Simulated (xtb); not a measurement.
Cl2Co (SMILES [Cl][Co][Cl]), quartet, at a GFN2-xTB geometry (such geometries of metal compounds can be far from the true shape); GFN2-xTB with ALPB(water) run with xtb.

A correct input:

The xtb input:
```
$ xtb mol.xyz --gfn 2 --chrg 0 --uhf 3 --alpb water --json

# file mol.xyz
3

Co     0.00000000     0.00000000     0.00000000
Cl    -0.00000000    -0.00000000    -1.94700374
Cl     0.00000000     0.00000000     1.94700374
```

It converges to -12.73731 Eh.

Edit:
```diff
-$ xtb mol.xyz --gfn 2 --chrg 0 --uhf 3 --alpb water --json
+$ xtb mol.xyz --gfn 2 --chrg 0 --uhf 4 --alpb water --json
```

Question: Predict the outcome of the edited job.

Answer: --uhf was given the multiplicity, not the number of unpaired electrons. The program accepts it and gives the same energy as the correct input, -12.73731 Eh, so here the slip does no harm.

Edit:
```diff
-$ xtb mol.xyz --gfn 2 --chrg 0 --uhf 3 --alpb water --json
+$ xtb mol.xyz --gfn 3 --chrg 0 --uhf 3 --alpb water --json
```

Question: What does the program do after this edit?

Answer: --gfn 3 names no method. The program accepts it and gives the same energy as the correct input, -12.73731 Eh, so here the slip does no harm.

Edit:
```diff
 # file mol.xyz
-3
+4
```

Question: What happens when this is run?

Answer: The first line of the XYZ file counts one atom too many. The program stops before any SCF cycle: `-1- Error: Atom number missmatch in xyz file`.

Edit:
```diff
-$ xtb mol.xyz --gfn 2 --chrg 0 --uhf 3 --alpb water --json
+$ xtb mol.xyz --gfn 2 --chrg 1 --uhf 3 --alpb water --json
```

Question: What does the program do after this edit?

Answer: The charge was typed as 1. The run ends without an error, but with the wrong result: -12.31174 Eh against -12.73731 Eh for the correct input (267.0 kcal/mol). Signs: gap 0.00 eV in place of 10.11 eV; gradient norm 0.027 Eh/bohr in place of 0.001 Eh/bohr.
